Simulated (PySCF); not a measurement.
H₃O₄Si, charge -1, singlet, at a GFN2-xTB geometry (a state made from the parent by changing its charge).

The PySCF input:
```python
from pyscf import gto, scf, mp

mol = gto.Mole()
mol.atom = '''
    O    -1.31458623    0.85705879    0.59934530
    Si   -0.10770872    0.07022187    0.04910649
    O    -0.46239347   -1.27023875   -0.90634213
    O     0.95474061    0.92571550   -0.93823848
    O     0.93878283   -0.58851749    1.19210076
    H    -1.07793761   -1.02365804   -1.58764814
    H     1.21195533    1.73324700   -0.50741603
    H     0.44155444   -1.08483948    1.83264969
'''
mol.basis = 'pc-1'
mol.charge = -1
mol.verbose = 3
mol.build()

mf = scf.RHF(mol)
mf.kernel()

pt = mp.MP2(mf, frozen=9)
pt.kernel()
print('E(MP2) = %.10f' % pt.e_tot)
```

### Question
Give the nuclear repulsion energy at the level MP2/pc-1 run with PySCF.

### Answer
256.3075 Eh

### Question
What is the computed MP2 correlation energy (MP2/pc-1)?

### Answer
-0.8475 Eh

### Question
Give the SCF-reference Mulliken (on the basis functions themselves) charges in atom order at the level MP2/pc-1.

### Answer
O1 -0.99, Si2 1.56, O3 -0.74, O4 -0.74, O5 -0.74, H6 0.22, H7 0.22, H8 0.22

### Question
Estimate the total energy that MP2/pc-1 returns for this input.

### Answer
-591.096712 Ha

### Question
Predict the SCF-reference HOMO-LUMO gap from MP2/pc-1.

### Answer
13.99 eV

### Question
Give the SCF-reference HOMO energy at the level MP2/pc-1.

### Answer
-5.35 eV
